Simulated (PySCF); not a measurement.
C2H5I, charge +1, doublet, at a GFN2-xTB geometry (a state made from the parent by changing its charge; the spin is typed, not shown lowest) (core potentials on I). Base run: DF-B3LYP/def2-TZVPD (PySCF).

PySCF was given this input:
```python
from pyscf import gto, scf, dft
import numpy

mol = gto.M(
    atom='''
C    -2.47872317   -0.30698683   -0.18935188
C    -1.15697557   -0.96081758   -0.39560285
I     0.61070332    0.21044122    0.09731135
H    -2.64557368   -0.00101957    0.84919800
H    -3.26426753   -1.00780463   -0.47616182
H    -2.59703766    0.61002780   -0.77682678
H    -1.04755767   -1.88176413    0.19730031
H    -0.99864680   -1.26599750   -1.44128263
''',
    basis='def2-tzvpd',
    ecp={'I': 'def2-tzvpd'},
    charge=1,
    spin=1,
    verbose=4,
)
print('smallest overlap eigenvalue', numpy.linalg.eigvalsh(mol.intor('int1e_ovlp'))[0])

mf = dft.UKS(mol)
mf.xc = 'b3lyp'
mf = mf.density_fit(auxbasis='def2-universal-jkfit')
mf.kernel()
```

Each row names what was changed in the base input (with any setting that the change needs). The threshold rows call `scf.addons.remove_linear_dep_(mf, threshold=t, lindep=t)`, with both arguments set to the value t shown.

```csv
change,ΔE vs base (µEh),basis functions,orbitals kept,SCF cycles,outcome
base,0.0,178,178,14,converged
remove_linear_dep_ threshold = 1e-5,0.0,178,178,14,converged
remove_linear_dep_ threshold = 1e-3,-,178,-,50,not converged
remove_linear_dep_ threshold = 1e-6,0.0,178,178,14,converged
remove_linear_dep_ threshold = 1e-8,0.0,178,178,14,converged
remove_linear_dep_ threshold = 1e-4,-,178,-,50,not converged
remove_linear_dep_ threshold = 1e-2,-,178,-,50,not converged
cart = on,-1702,200,200,14,converged
```

Open shells are given as the SCF converged; they aren't shown to be the lowest states, and a large step between rows can be another state.
